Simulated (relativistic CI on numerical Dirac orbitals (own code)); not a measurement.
# Inner-shell lines of Rg XC

Calculated at this level of theory: Dirac-Coulomb-Breit CI, orbitals from a KLI potential per configuration, model QED (radiative potential, 1s self-energy scaled to tabulated hydrogen-like ionisation energies up to Z = 110 and extrapolated), valence Slater integrals scaled by 0.85 (own radial code, finite nucleus).

Configurations in the expansion (outside the closed core 1s2 2s2 3s2 3p6): 2p6 3d4, 2p5 3d5, 2p5 3d4 4s. Levels of other configurations are missing.

The table holds the strongest lines. The upper levels have an inner-shell vacancy. Auger decay, open to those above the ionisation limit, is not computed, and radiative decays to configurations outside the model are missing too. Absolute energies can be off by a few tenths of a per cent, and at this charge the scaling can make term splittings too narrow, so close lines can change order. LS names give the leading component, which can be well under half, for lower levels too. Brackets number the levels in order of energy.

| λ (Å) | Upper | Lower | A (s⁻¹) | gA (s⁻¹) |
| --- | --- | --- | --- | --- |
| 0.582558 | 2p5 3d5 3H°_6 [146] | 2p6 3d4 3H_6 [22] | 5.34e+15 | 6.94e+16 |
| 0.582531 | 2p5 3d5 3H°_6 [100] | 2p6 3d4 1I_6 [11] | 5.61e+15 | 7.29e+16 |
| 0.582398 | 2p5 3d5 3G°_5 [105] | 2p6 3d4 3H_5 [9] | 8.41e+15 | 9.25e+16 |
| 0.582354 | 2p5 3d5 3F°_3 [64] | 2p6 3d4 1G_4 [3] | 9.16e+15 | 6.41e+16 |
| 0.582317 | 2p5 3d5 1G°_4 [163] | 2p6 3d4 1G_4 [28] | 7.40e+15 | 6.66e+16 |
| 0.582253 | 2p5 3d5 3H°_6 [111] | 2p6 3d4 1I_6 [11] | 5.58e+15 | 7.25e+16 |
| 0.582229 | 2p5 3d5 1G°_4 [65] | 2p6 3d4 1G_4 [3] | 9.50e+15 | 8.55e+16 |
| 0.582057 | 2p5 3d5 3F°_3 [165] | 2p6 3d4 1G_4 [28] | 9.91e+15 | 6.93e+16 |
| 0.581974 | 2p5 3d5 3G°_4 [116] | 2p6 3d4 3H_5 [9] | 9.60e+15 | 8.64e+16 |
| 0.581897 | 2p5 3d5 1H°_5 [119] | 2p6 3d4 1I_6 [11] | 1.03e+16 | 1.14e+17 |
| 0.581887 | 2p5 3d5 3D°_3 [133] | 2p6 3d4 3F_4 [17] | 1.22e+16 | 8.56e+16 |
| 0.581702 | 2p5 3d5 3G°_4 [158] | 2p6 3d4 3G_5 [23] | 1.07e+16 | 9.62e+16 |
| 0.581658 | 2p5 3d5 3D°_3 [173] | 2p6 3d4 3F_4 [32] | 1.27e+16 | 8.89e+16 |
| 0.581608 | 2p5 3d5 3G°_5 [159] | 2p6 3d4 3H_6 [22] | 1.25e+16 | 1.37e+17 |
| 0.581525 | 2p5 3d5 3D°_3 [156] | 2p6 3d4 5D_4 [20] | 9.25e+15 | 6.48e+16 |
| 0.399372 | 2p5 3d5 3H°_6 [413] | 2p6 3d4 1I_6 [11] | 5.41e+15 | 7.03e+16 |
| 0.399081 | 2p5 3d5 3G°_5 [420] | 2p6 3d4 1I_6 [11] | 1.00e+16 | 1.10e+17 |
| 0.399061 | 2p5 3d5 3H°_6 [440] | 2p6 3d4 3H_6 [22] | 9.57e+15 | 1.24e+17 |
| 0.399008 | 2p5 3d5 3F°_4 [458] | 2p6 3d4 1G_4 [28] | 7.64e+15 | 6.88e+16 |
| 0.398875 | 2p5 3d5 3G°_5 [471] | 2p6 3d4 3F_4 [32] | 7.84e+15 | 8.63e+16 |

Cost: the run behind this needed 1.7 s (wall time) on one thread (processor not recorded).
